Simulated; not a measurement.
Pr2+, configuration [Xe] 4f3.

Calculated with a radial shooting solver on a logarithmic mesh with Libxc functionals: scalar-relativistic Kohn-Sham, PBE, spin-unpolarised, spherical densities, finite nucleus; Fermi nuclear charge, rms radius 4.8919 fm.

Energy parts (Ry):
total: -18472.5243
kinetic: 19617.3866
electron-nucleus: -44762.0445
Hartree: 7103.0934
exchange-correlation: -430.9599

Orbitals (lengths in bohr, moments of r in powers of bohr; <r^-3> diverges for s and p1/2; r(max) is where P^2 peaks; r(90%) holds 90 % of the orbital's charge):
| orbital | occ. | eigenvalue (Ry) | r(max) | r(90%) | <r^-3> |
|---|---|---|---|---|---|
| 1s | 2 | -3074.079 | 0.01541 | 0.0435 | - |
| 2s | 2 | -495.3345 | 0.08725 | 0.159 | - |
| 2p | 6 | -443.3336 | 0.07028 | 0.147 | 8482 |
| 3s | 2 | -107.5872 | 0.2491 | 0.400 | - |
| 3p | 6 | -91.11410 | 0.2439 | 0.405 | 1713 |
| 3d | 10 | -67.98336 | 0.2005 | 0.387 | 234.3 |
| 4s | 2 | -22.12582 | 0.5790 | 0.894 | - |
| 4p | 6 | -16.74494 | 0.6045 | 0.959 | 369.4 |
| 4d | 10 | -9.04878 | 0.6357 | 1.09 | 41.44 |
| 5s | 2 | -3.80455 | 1.354 | 2.17 | - |
| 5p | 6 | -2.50945 | 1.534 | 2.56 | 50.43 |
| 4f | 3 | -1.01721 | 0.6923 | 2.04 | 4.321 |
| 5d | 0 | -0.99251 | 2.133 | 4.03 | 2.777 |
| 6s | 0 | -0.96921 | 3.397 | 5.29 | - |

The highest occupied level is 4f at -13.840 eV. Summed over all electrons, <r^2> = 42.75 bohr^2, which gives a Langevin (diamagnetic) susceptibility term of -33.9 x 10^-6 cm^3/mol. For comparison, the ionisation energy in NIST's Atomic Spectra Database is 21.624 eV (measured). In exact Kohn-Sham theory the highest level is minus the ionisation energy, but local and semilocal functionals leave it too shallow, through self-interaction and a potential that decays too fast; potentials with the right tail come closer.

Beside tabulated values, note that spin-unpolarised runs miss the spin-polarisation part of the exchange energy of open shells.

Timing: the calculation behind this took 0.12 s (wall time) on one thread of Arm Neoverse V2. The host was shared, so the time is rough.
